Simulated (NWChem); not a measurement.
System: C4H5FO; SMILES C1=CO[C@@]1(F)C

```xyz
11

C      1.1500     1.2468    -0.0048
C     -0.0418     0.3359    -0.0668
F     -1.1765     1.0644     0.0144
C     -0.0663    -0.8145    -1.0511
C      0.0012    -1.6015     0.0281
O     -0.0139    -0.6442     1.0128
H      1.1410     1.9297    -0.8662
H      1.1012     1.8406     0.9194
H      2.0791     0.6632    -0.0155
H     -0.0840    -0.9178    -2.1316
H      0.0892    -2.6602     0.2824
```
Atoms are numbered in this order, from 1.

All runs: NWChem. STO-3G and 3-21G are far too small for this property and stand as cheap habits. The geometry was optimised at PBE0/def2-SVP. GIAO values for the isolated, static molecule; σ is the absolute isotropic shielding, δ = σ(reference) − σ with the isolated reference molecule computed at the same levels (13C: tetramethylsilane, 19F: trichlorofluoromethane, 1H: tetramethylsilane, 17O: water).

For level Hartree-Fock/STO-3G:

- δ C1 (ppm): 20.3
- δ F3 (ppm): -59.5
- δ C5 (ppm): 147.0
- δ O6 (ppm): 76.9
- δ H7 (rotor mean) (ppm): 1.35
- δ H10 (ppm): 5.44
- δ H11 (ppm): 6.28

Q: Estimate the same quantities for level PBE/pcSseg-1.

A: 
- δ C1 (ppm) = 24.6
- δ F3 (ppm) = -142.2
- δ C5 (ppm) = 164.8
- δ O6 (ppm) = 237.4
- δ H7 (rotor mean) (ppm) = 1.72
- δ H10 (ppm) = 5.72
- δ H11 (ppm) = 7.03
